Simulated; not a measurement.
Input:

Input:
```yaml
crystal:
  periodic: [false, false, false]
  atoms:
    - {symbol: Cr, position_ang: [-0.00000000, -0.00000000, -0.91763345]}
    - {symbol: Cl, position_ang: [0.00000000, 0.00000000, 1.29548252]}
basis:
  gaussian:
    orbitals: def2-TZVPD
hamiltonian:
  xc: {name: SVWN5}
total_charge: 1
magnetization: {spin_polarized: true, initial_magnetization: 4}
```

**Question.** What final total energy does it print?

**Answer.** -1500.66897 Eh (SVWN5/def2-TZVPD). The basis has 94 functions.

This state (charge 1, quintet) is run at the relaxed geometry of the species with charge 0 and multiplicity 6.

The determinant is spin-contaminated: <S^2> is 6.16 against 6.00 for a pure state.
